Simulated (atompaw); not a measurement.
Varying the PAW (atompaw) potential for Po

Base potential:

```
Element                 : polonium (Po)
Generator               : atompaw 4.2.0.5
Type                    : PAW
Functional              : PBE
Relativity              : scalar-relativistic
Frozen core             : [Xe] 4f14
Valence charge          : 16
Reference configuration : 5d10 6s2 6p4
Partial waves           : 6s (bound): rc 2.70 bohr; 6s channel at -0.85 Ry: rc 2.70 bohr; 6p (bound): rc 2.70 bohr; 6p channel at 0.15 Ry: rc 2.70 bohr; 5d (bound): rc 2.70 bohr; 5d channel at 1.75 Ry: rc 1.90 bohr
Local potential         : bessel scheme, radius 2.35 bohr
Core correction         : smooth core density matched at 2.55 bohr
Augmentation charge     : gaussian compensation charge, radius 2.15 bohr; PAW radius 2.70 bohr; waves and projectors: custom polynom vanderbiltortho
```

All-electron outer shells of the reference configuration (PBE, scalar-relativistic, ld1.x):

```json
{"shell": "5s", "level (eV)": "-171.91", "outermost node (bohr)": "0.43", "outermost maximum (bohr)": "0.76"}
{"shell": "5p", "level (eV)": "-106.19", "outermost node (bohr)": "0.47", "outermost maximum (bohr)": "0.83"}
{"shell": "5d", "level (eV)": "-33.23", "outermost node (bohr)": "0.50", "outermost maximum (bohr)": "0.99"}
{"shell": "6s", "level (eV)": "-16.91", "outermost node (bohr)": "0.96", "outermost maximum (bohr)": "1.79"}
{"shell": "6p", "level (eV)": "-5.62", "outermost node (bohr)": "1.11", "outermost maximum (bohr)": "2.30"}
```

Cutoffs, loose and tight: the cutoffs (Ry, on a coarse ladder) from which the occupation-weighted sum of valence levels, in a spherical-Bessel basis at the reference potential, stays within 10 and 1 mRy of its value at 400 Ry. They see the waves, projectors and local potential, not the compensation charge or the core. A dash means not determined.

A true bound ghost makes a file unfit for plane-wave use even where its test errors are small: the radial tests pick states by their node count and pass the ghost by.

| change | outcome | cutoff, loose | cutoff, tight | bound ghosts |
| --- | --- | --- | --- | --- |
| base | generated | 18 Ry | 30 Ry | none |
| all radii scaled by about 0.74 (s 2.00, p 2.00, d 2.00 bohr); local potential bessel scheme, radius 1.74 bohr; augmentation gaussian compensation charge, radius 1.58 bohr; PAW radius 2.00 bohr; waves and projectors: custom polynom vanderbiltortho; core correction smooth core density matched at 1.88 bohr | generated | 40 Ry | 70 Ry | p |
| all radii scaled by about 0.80 (s 2.16, p 2.16, d 2.16 bohr); local potential bessel scheme, radius 1.88 bohr; augmentation gaussian compensation charge, radius 1.72 bohr; PAW radius 2.16 bohr; waves and projectors: custom polynom vanderbiltortho; core correction smooth core density matched at 2.04 bohr | generated | 35 Ry | 55 Ry | none |
| all radii scaled by about 0.85 (s 2.30, p 2.30, d 2.30 bohr); local potential bessel scheme, radius 2.00 bohr; augmentation gaussian compensation charge, radius 1.84 bohr; PAW radius 2.30 bohr; waves and projectors: custom polynom vanderbiltortho; core correction smooth core density matched at 2.18 bohr | generated | 30 Ry | 45 Ry | none |
| all radii scaled by about 0.91 (s 2.46, p 2.46, d 2.46 bohr); local potential bessel scheme, radius 2.14 bohr; augmentation gaussian compensation charge, radius 1.96 bohr; PAW radius 2.46 bohr; waves and projectors: custom polynom vanderbiltortho; core correction smooth core density matched at 2.32 bohr | generated | 25 Ry | 40 Ry | none |
| all radii scaled by about 1.10 (s 2.98, p 2.98, d 2.98 bohr); local potential bessel scheme, radius 2.60 bohr; augmentation gaussian compensation charge, radius 2.38 bohr; PAW radius 2.98 bohr; waves and projectors: custom polynom vanderbiltortho; core correction smooth core density matched at 2.82 bohr | generated | 12 Ry | 21 Ry | none |
| all radii scaled by about 1.17 (s 3.16, p 3.16, d 3.16 bohr); local potential bessel scheme, radius 2.74 bohr; augmentation gaussian compensation charge, radius 2.52 bohr; PAW radius 3.16 bohr; waves and projectors: custom polynom vanderbiltortho; core correction smooth core density matched at 2.98 bohr | generated | 10 Ry | 18 Ry | none |
| all radii scaled by about 1.21 (s 3.28, p 3.28, d 3.28 bohr); local potential bessel scheme, radius 2.86 bohr; augmentation gaussian compensation charge, radius 2.62 bohr; PAW radius 3.28 bohr; waves and projectors: custom polynom vanderbiltortho; core correction smooth core density matched at 3.10 bohr | generated | 8 Ry | 15 Ry | none |
| all radii scaled by about 1.30 (s 3.52, p 3.52, d 3.52 bohr); local potential bessel scheme, radius 3.06 bohr; augmentation gaussian compensation charge, radius 2.80 bohr; PAW radius 3.52 bohr; waves and projectors: custom polynom vanderbiltortho; core correction smooth core density matched at 3.32 bohr | generated | 8 Ry | 12 Ry | none |

Reading the sweep of the scale of all radii (base = 1) (base included, trends over the rows without a ghost): The loose cutoff falls from 35 Ry at 0.8 to 8 Ry at 1.3. A larger radius leaves more room for a smooth pseudo-wave, so fewer plane waves are needed; a smaller one forces it to follow the all-electron wave where it bends sharply. Bound ghosts are found at 0.74.

Run times: 9 timed runs behind this needed 6.5 to 7.2 s of wall time each (median 6.8 s), on one thread (processor not recorded).
